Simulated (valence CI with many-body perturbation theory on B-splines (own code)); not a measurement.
## Level structure of Rg106+

Calculated by configuration interaction combined with many-body perturbation theory (CI+MBPT): three valence electrons over a frozen Dirac-Fock core [He], a basis of 11 s, 11 p, 10 d, 8 f, 5 g, 2 h functions for each j, with the one-electron correlation potential Σ1, the two-electron term Σ2, the three-electron term Σ3, Breit, model QED; selected CI, second order for the rest, scaled by the run's own slope (own B-spline code, finite nucleus).

The last digits are not significant, and no measured levels were compared; by estimate large intervals hold to a few tenths of a per cent, small ones and those within an open d or f shell to about a per cent. The start configuration was taken from a lighter ion of the sequence.

Levels 181 to 207 of 207, with energies above the lowest level, (2s^2 2p1/2) J=1/2. "Leading %" is the weight of the configuration and term that name the level; weights of strongly mixed levels are sums over their largest components and can fall short. In the jj column 3d3/2^4 stands for four electrons in 3d with j = 3/2. Lifetimes count E1, E2, E3, M1 and M2 decay at the calculated energies, and are blank where another channel may lead or the interval is too uncertain; long ones can be off by a factor of two.

| No. | Configuration | Term | J | E (Ry) | Leading % | Second component | Leading jj | Lifetime |
| --- | --- | --- | --- | --- | --- | --- | --- | --- |
| 181 | 2s.2p.5g | 4F° | 9/2 | 3382.5 | 32 | 32 % 2s.2p.5g 2G° | 2s 2p1/2 5g9/2 (100 %) | 1.74 fs |
| 182 | 2s.2p.5g | 2F° | 7/2 | 3382.5 | 42 | 25 % 2s.2p.5g 2G° | 2s 2p1/2 5g9/2 (100 %) | 1.74 fs |
| 183 | 2p2.3d | 2P | 3/2 | 3382.6 | 49 | 22 % 2p2.3d 4P | 2p1/2 2p3/2 3d5/2 (100 %) | 142 as |
| 184 | 2p2.3d | 2F | 5/2 | 3382.6 | 40 | 34 % 2p2.3d 2D | 2p1/2 2p3/2 3d5/2 (100 %) | 139 as |
| 185 | 2p2.3d | 4P | 5/2 | 3384.3 | 43 | 34 % 2p2.3d 2D | 2p1/2 2p3/2 3d5/2 (97 %) | 70.9 as |
| 186 | 2p2.3d | 2F | 7/2 | 3384.5 | 70 | 16 % 2p2.3d 4F | 2p1/2 2p3/2 3d5/2 (98 %) | 70.2 as |
| 187 | 2p2.3d | 2D | 3/2 | 3386.3 | 59 | 24 % 2p2.3d 2P | 2p1/2 2p3/2 3d5/2 (100 %) | 98.5 as |
| 188 | 2p2.3d | 2P | 1/2 | 3386.6 | 54 | 39 % 2p2.3d 2S | 2p1/2 2p3/2 3d5/2 (100 %) | 97.5 as |
| 189 | 2p2.5p | 2P° | 3/2 | 3400.3 | 37 | 18 % 2p2.5p 4D° | 2p1/2^2 5p3/2 (98 %) | 1.61 fs |
| 190 | 2p2.5d | 2D | 3/2 | 3401.1 | 44 | 31 % 2p2.5d 4F | 2p1/2^2 5d3/2 (98 %) | 1.27 fs |
| 191 | 2p2.5d | 2D | 5/2 | 3412.1 | 38 | 17 % 2p2.5d 4D | 2p1/2^2 5d5/2 (98 %) | 488 as |
| 192 | 2p2.5f | 2F° | 5/2 | 3412.4 | 43 | 28 % 2p2.5f 4G° | 2p1/2^2 5f5/2 (98 %) | 964 as |
| 193 | 2p2.5f | 2F° | 7/2 | 3417.3 | 39 | 16 % 2p2.5f 2G° | 2p1/2^2 5f7/2 (98 %) | 1.00 fs |
| 194 | 2p2.5g | 2G | 7/2 | 3417.3 | 42 | 27 % 2p2.5g 4H | 2p1/2^2 5g7/2 (98 %) | 1.68 fs |
| 195 | 2p2.5g | 2G | 9/2 | 3420.2 | 39 | 17 % 2p2.5g 4F | 2p1/2^2 5g9/2 (98 %) | 1.74 fs |
| 196 | 2s2.6s | 2S | 1/2 | 3458.3 | 98 |  | 2s^2 6s (98 %) | 1.69 fs |
| 197 | 2s2.6p | 2P° | 1/2 | 3459.4 | 98 |  | 2s^2 6p1/2 (98 %) | 2.16 fs |
| 198 | 2s.2p.6s | 4P° | 1/2 | 3479.5 | 72 | 28 % 2s.2p.6s 2P° | 2s 2p1/2 6s (100 %) | 1.77 fs |
| 199 | 2s.2p.6p | 4D | 1/2 | 3480.4 | 61 | 22 % 2s.2p.6p 2P | 2s 2p1/2 6p1/2 (100 %) | 1.43 fs |
| 200 | 2s.2p.6s | 4P° | 3/2 | 3482.2 | 56 | 44 % 2s.2p.6s 2P° | 2s 2p1/2 6s (100 %) | 1.74 fs |
| 201 | 2s.2p.6s | 2P° | 1/2 | 3482.6 | 83 | 17 % 2s.2p.6s 4P° | 2s 2p1/2 6s (100 %) | 1.82 fs |
| 202 | 2s.2p.6p | 4D | 3/2 | 3483.1 | 38 | 36 % 2s.2p.6p 2D | 2s 2p1/2 6p1/2 (100 %) | 1.16 fs |
| 203 | 2s.2p.6p | 4P | 1/2 | 3483.6 | 37 | 21 % 2s.2p.6p 2P | 2s 2p1/2 6p1/2 (100 %) | 1.73 fs |
| 204 | 2s2.6p | 2P° | 3/2 | 3487.2 | 98 |  | 2s^2 6p3/2 (98 %) | 6.51 fs |
| 205 | 2s2.6d | 2D | 3/2 | 3487.8 | 98 |  | 2s^2 6d3/2 (98 %) | 707 as |
| 206 | 2s2.6d | 2D | 5/2 | 3494.1 | 98 |  | 2s^2 6d5/2 (98 %) | 868 as |
| 207 | 2s2.6f | 2F° | 5/2 | 3494.4 | 98 |  | 2s^2 6f5/2 (98 %) | 1.53 fs |

Timing: the calculation behind this needed 86 s (wall time) on one thread of Arm Neoverse V2. The host was shared with other jobs, which can slow a run.
